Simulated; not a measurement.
`O=C=N[SiH](F)Cl` + CH₃OH → `CO[SiH](F)N=C=O` + HCl at 600 K and 1 bar (ligand exchange at the Si–Cl bond).

Program: an electronic-structure code. Geometries: PBE0-D4/def2-TZVP. ΔE: electronic, gas phase. CCSD(T)/CBS is the MP2 limit (def2-TZVPP, def2-QZVPP) plus CCSD(T) − MP2 in def2-TZVPP, frozen cores. This one scheme is used for every species. Each species was taken in one conformer, which may not be the lowest.

| species | CCSD(T)/CBS energy (Eh) | H − E (kJ/mol) | S (J/(mol·K)) |
| --- | --- | --- | --- |
| `O=C=N[SiH](F)Cl` | -1017.33874 | 127.4 | 440.1 |
| CH₃OH | -115.61712 | 163.6 | 277.3 |
| `CO[SiH](F)N=C=O` | -672.58190 | 251.3 | 505.8 |
| HCl | -460.38127 | 35.4 | 207.2 |

H − E and S are ideal-gas, rigid-rotor, harmonic terms from PBE0-D4/def2-TZVP, for one conformer and one mirror image of each species. 1 Eh = 2625.50 kJ/mol, R = 8.31446 J/(mol·K).

By hand: ΔE, ΔH, ΔS and ΔG.

ΔE = (-672.58190) + (-460.38127) − (-1017.33874) − (-115.61712) = -0.00731 Eh = -19.2 kJ/mol. Δ(H − E) = 251.3 + 35.4 − 127.4 − 163.6 = -4.3, so ΔH = -23.5 kJ/mol. ΔS = 505.8 + 207.2 − 440.1 − 277.3 = -4.4 J/(mol·K). ΔG = -23.5 − 600 × (-4.4)/1000 = -20.9 kJ/mol.

By hand: the equilibrium constant, and the temperature at which ΔG would vanish if ΔH and ΔS stayed fixed.

log₁₀ K = −ΔG/(RT ln 10) = 1.8. ΔG = 0 at ΔH/ΔS = 5341 K, far beyond where these terms or the molecules hold.

The number of gas molecules stays the same, so ΔS is small and ΔH decides. A doubt of 5 kJ/mol in ΔE shifts log₁₀ K by 0.4 here. Other conformers and mirror images would add mixing entropy, several J/(mol·K) or more a flexible species. Modes under 60 cm⁻¹, often nearly free rotors, make the harmonic entropy too high. These are equilibria of isolated gas molecules and say nothing of rates. Largest T1 diagnostic: 0.014 (customary marks: 0.02 for closed shells, 0.045 for open ones).

Wall-clock times of runs on species here (2 to 11 atoms): PBE0-D4/def2-TZVPP single point (4 runs), 0.2 to 27 s each on 2 to 4 threads, plus one NVIDIA H100 GPU for one of the runs; PBE0-D4/def2-TZVP vibrational analysis (4 runs), 1.5 s to 1.9 min each on 2 to 4 threads, plus one NVIDIA H100 GPU for one of the runs. The processor was AMD EPYC 7R13 (where recorded). Some hosts and some GPUs were shared with other jobs. The program was a development build.
